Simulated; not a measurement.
Values are calculated unless marked as measured or tabulated.
Task: These are the eigenvalues of the occupied orbitals of an atom or ion with whole-number occupations (eV). Level of theory: Dirac Kohn-Sham, PBE, spin-unpolarised, spherical densities, point nucleus (a radial shooting solver on a logarithmic mesh with Libxc functionals).

| orbital | eigenvalue |
|---|---|
| 1s1/2 | -115428.9 |
| 2s1/2 | -23606.92 |
| 2p1/2 | -22847.89 |
| 2p3/2 | -19217.22 |
| 3s1/2 | -7823.684 |
| 3p1/2 | -7488.293 |
| 3p3/2 | -6632.063 |
| 3d3/2 | -6113.941 |
| 3d5/2 | -5937.968 |
| 4s1/2 | -3590.709 |
| 4p1/2 | -3441.581 |
| 4p3/2 | -3163.636 |
| 4d3/2 | -2936.170 |
| 4d5/2 | -2879.166 |

Which element is it, and in what charge state? The configuration may be excited. Open shells, if any, are shared by 2j + 1.

Result: Z = 91, protactinium, charge +51: Pa51+ in [Kr] 4d4. The list shows which subshells hold electrons but not how many an open one holds; the 1s level, -4241.9 hartree, gives Z - s = 92.1 by -(Z - s)^2/2, which with screening and relativity narrows Z to a few neighbours, and the depths of the outer levels then fix element, charge and occupations together.

Timing: the calculation behind this took 0.12 s of wall time on one thread (processor not recorded).
